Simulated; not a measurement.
Results of a calculation; reference values are marked as such.
At+, configuration [Xe] 4f14 5d9.5 6s2 6p4 5f0.5 (fractional occupations, a model configuration).

Level of theory: scalar-relativistic Kohn-Sham, r2SCAN, spin-unpolarised, spherical densities, finite nucleus; meta-GGA in the generalised Kohn-Sham scheme; Fermi nuclear charge, rms radius 5.5391 fm (a radial shooting solver on a logarithmic mesh with Libxc functionals).

Energy parts (eV):
total: -622088.45
kinetic: 710258.24
electron-nucleus: -1557080.25
Hartree: 235918.35
exchange-correlation: -11184.80

Orbitals (lengths in bohr, moments of r in powers of bohr; <r^-3> diverges for s and p1/2; r(90%) holds 90 % of the orbital's charge):
orbital  occ.  eigenvalue (eV)       <r^4>   <r^-3>  r(90%)      <r^2>
1s          2        -95988.24   2.957e-07        -  0.0281  0.0003253
2s          2        -17447.80  0.00004199        -   0.100   0.004910
2p          6        -14843.57  0.00003574    34190  0.0961   0.004237
3s          2        -4282.172    0.001493        -   0.243    0.03146
3p          6        -3540.308    0.001697     8061   0.252    0.03291
3d         10        -2815.579    0.001307    952.0   0.237    0.02733
4s          2        -1028.509     0.03176        -   0.520     0.1487
4p          6        -784.5570     0.04291     2020   0.561     0.1710
4d         10        -511.1983     0.05646    213.6   0.603     0.1901
4f         14        -212.6915     0.08086    44.93   0.657     0.2070
5s          2        -205.5069      0.6927        -    1.12     0.6979
5p          6        -135.0395       1.177    407.9    1.28     0.8976
5d        9.5         -55.5239       3.202    31.61    1.64      1.412
6s          2         -32.7103       23.81        -    2.72      4.023
6p          4         -18.1611       59.90    51.21    3.43      6.291
7s          0          -6.3404        1250        -    7.37      28.82
6d          0          -4.9421       895.6    1.744    6.81      22.14
5f        0.5          -1.9350       20700  0.01560    15.0      118.5

The highest occupied level is 5f at -1.935 eV. The configuration is held as typed, so some empty levels lie below it. Summed over all electrons, <r^2> = 119.3 bohr^2, which gives a Langevin (diamagnetic) susceptibility term of -94.5 x 10^-6 cm^3/mol.

The run behind this needed 0.17 s of wall time on one thread (processor not recorded).
